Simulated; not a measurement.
The numbers below are computed, except where a source is named.
Q: Hs, 108 electrons, occupied as [Rn] 5f14 6d5 7s2 7d1 (not the ground configuration). Code: a radial shooting solver on a logarithmic mesh with Libxc functionals. Model: scalar-relativistic Kohn-Sham, BLYP, spin-unpolarised, spherical densities, point nucleus. Some entries of the table are withheld. Estimate them.

orbital,occ.,eigenvalue (eV),<r> (bohr)
1s,2,-175181.7,0.01044
2s,2,-35039.84,0.04386
2p,6,-26832.19,0.04359
3s,2,(1),(2)
3p,6,-7091.343,0.1232
3d,10,-5685.053,0.1133
4s,2,-2597.013,0.2441
4p,6,-1886.508,0.2720
4d,10,-1350.878,0.2808
4f,14,-838.2458,0.2679
5s,2,-649.1368,0.4859
5p,6,-415.9882,0.5601
5d,10,-224.8169,0.6369
6s,2,-112.4096,1.021
6p,6,-53.7628,(3)
5f,14,-49.5982,(4)
7s,2,-12.7275,2.610
6d,5,-10.9639,(5)
7d,1,-0.5729,10.53

A: 
(1) 3s eigenvalue (eV): -9289.247
(2) 3s <r> (bohr): 0.1142
(3) 6p <r> (bohr): 1.290
(4) 5f <r> (bohr): 0.8012
(5) 6d <r> (bohr): 1.965

Cost: the calculation behind this took 0.26 s on one thread (processor not recorded).
